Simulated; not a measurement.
All-electron atom: Ac2+ in [Rn] 7s1 (the NIST ground configuration).

Calculated with a radial shooting solver on a logarithmic mesh with Libxc functionals: scalar-relativistic Kohn-Sham, LDA (Slater exchange, Perdew-Wang correlation), spin-polarised, spherical densities, finite nucleus; open shells are filled with parallel spins first (spin-orbit coupling, left out, can overturn this in heavy ions); Fermi nuclear charge, rms radius 5.6697 fm.

Energy parts (hartree):
| part | energy |
|---|---|
| total | -25677.8240 |
| kinetic | 29765.8193 |
| electron-nucleus | -64600.6123 |
| Hartree | 9588.2713 |
| exchange-correlation | -431.3023 |

Orbitals (lengths in bohr, moments of r in powers of bohr; r(max) is where P^2 peaks; r(90%) holds 90 % of the orbital's charge):
orbital	occ.	eigenvalue (hartree)	<r^4>	r(max)	r(90%)
1s up	1	-3929.375	2.339e-07	0.008625	0.0265
1s down	1	-3929.374	2.339e-07	0.008625	0.0265
2s up	1	-725.9694	0.00003254	0.05084	0.0940
2s down	1	-725.9691	0.00003254	0.05084	0.0940
2p up	3	-610.3752	0.00002866	0.04304	0.0910
2p down	3	-610.3750	0.00002866	0.04304	0.0910
3s up	1	-181.4279	0.001152	0.1437	0.228
3s down	1	-181.4276	0.001152	0.1437	0.228
3p up	3	-149.0391	0.001341	0.1455	0.238
3p down	3	-149.0389	0.001341	0.1455	0.238
3d up	5	-119.3495	0.001032	0.1187	0.223
3d down	5	-119.3493	0.001032	0.1187	0.223
4s up	1	-45.43926	0.02381	0.3205	0.484
4s down	1	-45.43892	0.02381	0.3205	0.484
4p up	3	-34.83716	0.03263	0.3410	0.524
4p down	3	-34.83679	0.03263	0.3410	0.524
4d up	5	-23.64316	0.04167	0.3447	0.559
4d down	5	-23.64277	0.04167	0.3447	0.559
4f up	7	-11.59118	0.05186	0.3016	0.590
4f down	7	-11.59077	0.05186	0.3016	0.590
5s up	1	-10.17301	0.4570	0.6736	1.01
5s down	1	-10.17223	0.4569	0.6736	1.01
5p up	3	-6.96019	0.7587	0.7482	1.15
5p down	3	-6.95922	0.7585	0.7482	1.15
5d up	5	-3.47079	1.686	0.8572	1.40
5d down	5	-3.46938	1.685	0.8572	1.40
6s up	1	-2.01574	11.44	1.458	2.26
6s down	1	-2.01284	11.35	1.458	2.26
6p up	3	-1.25288	26.63	1.739	2.80
6p down	3	-1.24704	25.92	1.737	2.78
7s up	1	-0.56008	309.4	3.390	5.16
7s down	0	-0.53412	317.9	3.370	5.20

The highest occupied level is 7s up at -15.241 eV. The electron density at the nucleus is 5.286e+06 e/bohr^3 (large components only). The density falls to 0.001 e/bohr^3 at r = 4.52 bohr. Spin moment in Bohr magnetons: 1. For comparison, the ionisation energy in NIST's Atomic Spectra Database is 17.44 eV (semi-empirical). In exact Kohn-Sham theory the highest level is minus the ionisation energy, but local and semilocal functionals leave it too shallow, through self-interaction and a potential that decays too fast; potentials with the right tail come closer. The spin density at the nucleus is 172.6 e/bohr^3 (1s 0.5, 2s 0.1, 3s 0.0, 4s 0.0, 5s -0.2, 6s -1.8, 7s 174.0). Summed over all electrons, <r^2> = 67.55 bohr^2, which gives a Langevin (diamagnetic) susceptibility term of -53.5 x 10^-6 cm^3/mol.

The calculation behind this needed 0.43 s (wall time) on one thread (processor not recorded).
